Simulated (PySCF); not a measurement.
C$_{2}$H$_{6}$AlCl, triplet, geometry from GFN2-xTB (such geometries of metal compounds can be far from the true shape) (a higher spin typed on purpose: for a closed-shell molecule this is an excited state).

PySCF was given this input:
```python
from pyscf import gto, scf, dft

mol = gto.Mole()
mol.atom = '''
    Al    0.27124112    0.58615795    0.37960008
    C     1.86787064   -0.78580438   -0.09423932
    H     1.50074856   -1.73997665   -0.45832241
    H     2.52835634   -0.91152303    0.75481727
    H     2.36361712   -0.24113003   -0.89325914
    C    -0.27691568   -0.98774869    1.75013729
    H    -0.47945400   -1.92642443    1.24452288
    H    -1.19293851   -0.57600077    2.16514718
    H     0.47678327   -1.10469076    2.51903656
    Cl   -1.07464571    0.56005945   -1.18836066
'''
mol.basis = '3-21g'
mol.spin = 2
mol.verbose = 4
mol.symmetry = True
mol.build()

mf = dft.UKS(mol)
mf.xc = 'tpss'
mf.kernel()
mf.analyze()
```

**Question.** What is the computed HOMO energy (TPSS/3-21G in PySCF)?

**Answer.** -4.44 eV

**Question.** What dipole moment does TPSS/3-21G give?

**Answer.** 3.54 D

**Question.** What is the computed <S^2> (TPSS/3-21G)?

**Answer.** 2.005

**Question.** Predict the total energy from TPSS/3-21G.

**Answer.** -778.493801 Ha

**Question.** What is the computed nuclear repulsion energy (TPSS/3-21G)?

**Answer.** 189.4917 Eh

These values belong to the state on which the SCF converged, which isn't shown to be the lowest.
